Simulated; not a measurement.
Pr III, configuration [Xe] 4f3 (the NIST ground configuration).

Method: Dirac Kohn-Sham, LDA (Slater exchange, Perdew-Wang correlation), spin-unpolarised, spherical densities, point nucleus; open shells are shared between the two j in proportion to 2j + 1; computed with a radial shooting solver on a logarithmic mesh with Libxc functionals.

Energy parts (Ry):
| part | energy |
|---|---|
| total | -18470.5245 |
| kinetic | 19863.7025 |
| electron-nucleus | -45032.2159 |
| Hartree | 7117.1517 |
| exchange-correlation | -419.1627 |

Orbitals (lengths in bohr, moments of r in powers of bohr; <r^-3> diverges for s and p1/2; r(90%) holds 90 % of the orbital's charge):
| orbital | occ. | eigenvalue (Ry) | <r^-3> | <r> | r(90%) | small-component weight |
|---|---|---|---|---|---|---|
| 1s1/2 | 2 | -3068.592 | - | 0.02411 | 0.0435 | 4.77e-02 |
| 2s1/2 | 2 | -494.3108 | - | 0.1026 | 0.159 | 1.04e-02 |
| 2p1/2 | 2 | -467.4185 | - | 0.08608 | 0.142 | 1.04e-02 |
| 2p3/2 | 4 | -432.0179 | 7504 | 0.09239 | 0.150 | 9.79e-03 |
| 3s1/2 | 2 | -107.3321 | - | 0.2723 | 0.400 | 3.20e-03 |
| 3p1/2 | 2 | -95.87319 | - | 0.2619 | 0.394 | 3.15e-03 |
| 3p3/2 | 4 | -88.86297 | 1527 | 0.2743 | 0.411 | 2.97e-03 |
| 3d3/2 | 4 | -68.79857 | 251.8 | 0.2453 | 0.384 | 2.85e-03 |
| 3d5/2 | 6 | -67.28594 | 228.2 | 0.2492 | 0.389 | 2.80e-03 |
| 4s1/2 | 2 | -22.04840 | - | 0.6229 | 0.896 | 9.95e-04 |
| 4p1/2 | 2 | -17.76175 | - | 0.6405 | 0.933 | 9.27e-04 |
| 4p3/2 | 4 | -16.24302 | 331.4 | 0.6688 | 0.974 | 8.65e-04 |
| 4d3/2 | 4 | -9.19486 | 45.28 | 0.7222 | 1.09 | 7.15e-04 |
| 4d5/2 | 6 | -8.92868 | 40.57 | 0.7324 | 1.10 | 6.99e-04 |
| 4f5/2 | 1.28571 | -1.05165 | 4.431 | 1.132 | 2.01 | 3.43e-04 |
| 4f7/2 | 1.71429 | -1.02595 | 4.286 | 1.148 | 2.04 | 3.37e-04 |
| 5s1/2 | 2 | -3.81628 | - | 1.504 | 2.17 | 2.13e-04 |
| 5p1/2 | 2 | -2.66741 | - | 1.693 | 2.47 | 1.68e-04 |
| 5p3/2 | 4 | -2.45654 | 45.56 | 1.779 | 2.60 | 1.53e-04 |
| 5d3/2 | 0 | -1.01261 | 3.112 | 2.594 | 3.94 | 7.05e-05 |
| 5d5/2 | 0 | -0.99467 | 2.768 | 2.633 | 3.99 | 6.84e-05 |
| 6s1/2 | 0 | -0.97006 | - | 3.668 | 5.23 | 4.19e-05 |

The highest occupied level is 4f7/2 at -13.959 eV. The density falls to 0.001 e/bohr^3 at r = 3.64 bohr.

The run behind this needed 0.18 s of wall time on one thread (processor not recorded).
